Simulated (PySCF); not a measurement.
Compound: 2,2,2-trifluoroethyl acetate, C4H5F3O2.
Cartesian coordinates in Å at the GFN2-xTB level; atoms count from 1:
```xyz
14
C4H5F3O2 angstrom
C      2.422    0.189   -0.007
C      1.109   -0.453   -0.328
O      0.866   -1.160   -1.263
O      0.181   -0.127    0.611
C     -1.134   -0.588    0.404
C     -2.026    0.575   -0.033
F     -2.179    1.487    0.933
F     -3.252    0.143   -0.355
F     -1.537    1.215   -1.099
H      2.444    0.506    1.030
H      2.543    1.058   -0.652
H      3.229   -0.506   -0.221
H     -1.145   -1.350   -0.386
H     -1.520   -0.989    1.344
```

Computed, not measured: PySCF, TDDFT wB97X-D/def2-SVPD, vertical, gas phase, core orbitals frozen in the response.

Frontier orbitals with the atoms that hold most of them (Löwdin shares over 4%, at most four atoms; ? is withheld):

| orbital | ε (eV) | atoms |
| --- | --- | --- |
| LUMO+2 | 2.67 | C1 14%, H14 13%, C5 11%, F8 11% |
| LUMO+1 | 2.11 | C1 18%, C2 14%, O4 11%, C5 11% |
| LUMO | 1.58 | ? |
| HOMO | -10.62 | ? |
| HOMO-1 | -11.41 | O4 41%, O3 29%, C2 8%, C5 7% |
| HOMO-2 | -12.74 | O4 41%, C5 20%, H13 11%, O3 10% |
| HOMO-3 | -13.03 | O3 22%, C1 18%, C2 11%, H11 10% |

(1) Which atoms hold the HOMO, and with what shares?

(2) Which atoms hold the LUMO, and with what shares?

(3) How does S1 compare with the orbital gap of 12.21 eV?

(4) Give energy, strength and leading configuration of S1, S2, S3, S4 and S5, and follow the Löwdin shares of the leading atoms from the occupied to the empty orbital.

## Answers

(1) O3 (bonded to C) 66%; O4 (bonded to 2 C) 10%; C2 (bonded to C and 2 O) 9%; C1 (bonded to C and 3 H) 9%. By element: oxygen 76%, carbon 18% or more.

(2) C2 (bonded to C and 2 O) 38%; O3 (bonded to C) 28%; O4 (bonded to 2 C) 12%; C1 (bonded to C and 3 H) 9%. By element: carbon 48% or more, oxygen 40%.

(3) S1 is at 6.06 eV (f = 0.0005), 6.14 eV below the gap, made of HOMO→LUMO (96%). Without the coupling terms of the response equations the lowest excitation would equal the gap.

(4) 
- S1 (6.06 eV, f 0.0005), HOMO→LUMO (96%): O3 66% → 28%, O4 10% → 12%, C2 9% → 38%
- S2 (8.31 eV, f 0.073), HOMO-1→LUMO (74%): O4 41% → 12%, O3 29% → 28%, C2 8% → 38%
- S3 (8.57 eV, f 0.111), HOMO→LUMO+1 (70%): O3 66% → at most 11%, O4 10% → 11%, C1 9% → 18%, C2 9% → 14%
- S4 (8.90 eV, f 0.0036), HOMO-2→LUMO (89%): O4 41% → 12%, C5 20% → at most 10%, C2 at most 11% → 38%, O3 10% → 28%
- S5 (9.23 eV, f 0.010), HOMO-1→LUMO+1 (83%): O4 41% → 11%, O3 29% → at most 11%, C1 at most 8% → 18%, C2 8% → 14%

Löwdin shares depend on the basis, the more so with diffuse functions.

One conformer stands for the species.

The TDDFT wB97X-D/def2-SVPD run behind this (14 atoms in its input) needed 93 s of wall time on one thread (processor not recorded).
